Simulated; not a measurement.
## Molecular dynamics of CaC$_{18}$

Input:

```yaml
accuracy: low
crystal:
  lattice:
    - [7.398, 0.0, 0.0]
    - [-3.699, 6.406856, 0.0]
    - [0.0, 0.0, 13.0]
  atoms:
    - { symbol: C, position: [-0.00045793, 0.00833405, 0.07840307] }
    - { symbol: C, position: [0.22168443, 0.11940856, 0.07841099] }
    - { symbol: C, position: [-0.00089977, 0.34077019, 0.07692307] }
    - { symbol: C, position: [0.2221512, 0.45230193, 0.07693863] }
    - { symbol: C, position: [-0.00089978, 0.67527185, 0.07666014] }
    - { symbol: C, position: [0.22214442, 0.78679141, 0.07668739] }
    - { symbol: C, position: [0.33320252, 0.00906095, 0.07834996] }
    - { symbol: C, position: [0.55504245, 0.11943164, 0.07845215] }
    - { symbol: C, position: [0.33327816, 0.34121167, 0.0786332] }
    - { symbol: C, position: [0.55509006, 0.45287229, 0.07852104] }
    - { symbol: C, position: [0.33370781, 0.67533022, 0.07685844] }
    - { symbol: C, position: [0.55593704, 0.7865598, 0.07857211] }
    - { symbol: C, position: [0.66615079, 0.00840622, 0.07853685] }
    - { symbol: C, position: [0.88796321, 0.11855664, 0.07863054] }
    - { symbol: C, position: [0.6653217, 0.34124834, 0.07853575] }
    - { symbol: C, position: [0.88755577, 0.4522527, 0.07683654] }
    - { symbol: C, position: [0.6662031, 0.67501215, 0.07844469] }
    - { symbol: C, position: [0.88804221, 0.78647577, 0.07833525] }
    - { symbol: Ca, position: [0.1105226, 0.56484643, 0.25188599] }
basis:
  ecutwfc: 420.0
kpoints:
  mp_grid: { grid: [2, 2, 1] }
hamiltonian:
  xc: pbe
  dispersion: d3bj
scf:
  occupations: { method: fermi_dirac, width: 0.02 }
  lower_state_search: "off"
  max_iter: 81
md:
  timestep: 10
  n_steps: 60
  ensemble: nvt_langevin
  temperature: 900.0
  initial_velocities: maxwell_boltzmann
  seed: 272659
  friction: 0.01
```

Run as:

```bash
$ dft run input.yaml --threads 1 --pin off --max-ram 3072MiB --backend cpu --events-out ev --progress --plain --runs-dir out
```

It starts from a relaxed structure.

Output, in part (warnings, step lines):

```
WARN: dispersion: an atom stands within reach of a switch of its C6 between two reference coordination numbers of its element: through that C6 alone, e_disp changes by 0.025 eV or more while the distances to its neighbours run over a stretch of 0.05 Å that contains this geometry (sites counted from …
md step     0: t =     0.00 fs  T =   852.6 K  F+E_penalty+E_count = -6334.41810631 eV  E_kin = 2.094012 eV  (15 SCF iters)
md step    18: t =   180.00 fs  T = 374912768.9 K  F+E_penalty+E_count = -6230.92888119 eV  E_kin = 920763.258021 eV  (18 SCF iters)
md step    19: t =   190.00 fs  T = 303005498.2 K  F+E_penalty+E_count = -6115.25858989 eV  E_kin = 744163.317095 eV  (37 SCF iters)
md step    20: t =   200.00 fs  T = 259423339.2 K  F+E_penalty+E_count = -6111.58708449 eV  E_kin = 637128.150433 eV  (22 SCF iters)
md step    21: t =   210.00 fs  T = 223648205.3 K  F+E_penalty+E_count = -6229.64986914 eV  E_kin = 549266.568839 eV  (25 SCF iters)
md step    22: t =   220.00 fs  T = 181881611.3 K  F+E_penalty+E_count = -6219.93586238 eV  E_kin = 446690.320850 eV  (25 SCF iters)
md step    23: t =   230.00 fs  T = 147898229.8 K  F+E_penalty+E_count = -6169.22570821 eV  E_kin = 363229.175565 eV  (23 SCF iters)
md step    24: t =   240.00 fs  T = 119055930.9 K  F+E_penalty+E_count = -6188.87657724 eV  E_kin = 292394.220402 eV  (27 SCF iters)
[... lines left out ...]
md step    33: t =   330.00 fs  T = 62449087.1 K  F+E_penalty+E_count = -6245.00160889 eV  E_kin = 153371.209805 eV  (35 SCF iters)
md step    34: t =   340.00 fs  T = 54274204.2 K  F+E_penalty+E_count = -6116.38444878 eV  E_kin = 133294.187936 eV  (19 SCF iters)
md step    35: t =   350.00 fs  T = 52951991.3 K  F+E_penalty+E_count = -6226.90351533 eV  E_kin = 130046.912477 eV  (22 SCF iters)
md step    36: t =   360.00 fs  T = 44246461.1 K  F+E_penalty+E_count = -6224.39311967 eV  E_kin = 108666.652838 eV  (21 SCF iters)
```

The steps, from the saved trajectory:

| time (fs) | T (K) | potential energy less start (eV) |
| --- | --- | --- |
| 0.0 | 853 | 0.000 |
| 10.0 | 2654 | 6.667 |
| 20.0 | 3775606 | 269.223 |
| 30.0 | 13090918 | 125.021 |
| 40.0 | 11517161 | 79.018 |
| 50.0 | 11149072 | 169.512 |
| 60.0 | 13142809 | 85.900 |
| 70.0 | 10643339 | 99.971 |
| 80.0 | 10348624 | 170.906 |
| 90.0 | 12746567 | 85.080 |
| 100.0 | 10750713 | 99.164 |
| 110.0 | 11635289 | 221.757 |
| 120.0 | 14856610 | 101.431 |
| 130.0 | 12076152 | 112.031 |
| 140.0 | 11521080 | 152.475 |
| 150.0 | 65471996 | 540.236 |
| 160.0 | 298682347 | 1267.929 |
| 170.0 | 510758211 | 362.690 |
| 180.0 | 374912769 | 103.489 |
| 190.0 | 303005498 | 219.160 |
| 200.0 | 259423339 | 222.831 |
| 210.0 | 223648205 | 104.768 |
| 220.0 | 181881611 | 114.482 |
| 230.0 | 147898230 | 165.192 |
| 240.0 | 119055931 | 145.542 |
| 250.0 | 97970950 | 158.577 |
| 260.0 | 82675705 | 92.881 |
| 270.0 | 67547511 | 72.416 |
| 280.0 | 53616090 | 151.931 |
| 290.0 | 43847137 | 127.699 |
| 300.0 | 36948251 | 94.549 |
| 310.0 | 45209100 | 362.301 |
| 320.0 | 76617274 | 97.009 |
| 330.0 | 62449087 | 89.416 |
| 340.0 | 54274204 | 218.034 |
| 350.0 | 52951991 | 107.515 |
| 360.0 | 44246461 | 110.025 |

The run was cut off at its time limit. The temperature shot up to 5.1e+08 K, far beyond the bath's, so the integration failed: the time step of 10 fs is too long for the fastest motions that this run met, and the later frames carry no physical meaning.

Mean squared displacements from the first frame to the last, about the centre of mass: C 991474.37 Å², Ca 385874.52 Å².

Last frame:

```xyz
19
Lattice="7.3980 0.0000 0.0000 -3.6990 6.4069 0.0000 0.0000 0.0000 13.0000" Properties=species:S:1:pos:R:3
C 179.861 -197.756 276.898
C -376.096 -1667.751 -374.564
C 1165.301 -257.403 -474.537
C 61.907 96.740 172.020
C 22.397 171.873 -61.973
C 274.600 -328.669 -120.321
C -103.562 192.821 -341.552
C 247.418 -229.882 -230.033
C -462.888 650.022 -88.615
C 203.402 64.010 181.655
C -19.444 92.811 -613.032
C -1394.024 465.618 753.979
C -176.883 9.898 137.119
C 220.940 -530.265 261.407
C 7.659 230.302 -8.803
C 493.912 1714.495 211.062
C -1439.777 1611.139 221.293
C 51.392 -292.855 -152.819
Ca 319.721 -522.226 83.309
```

The run took 24 min on 1 thread of Intel(R) Xeon(R) Platinum 8488C (Sapphire Rapids) (shared host), peak memory 0.82 GiB.
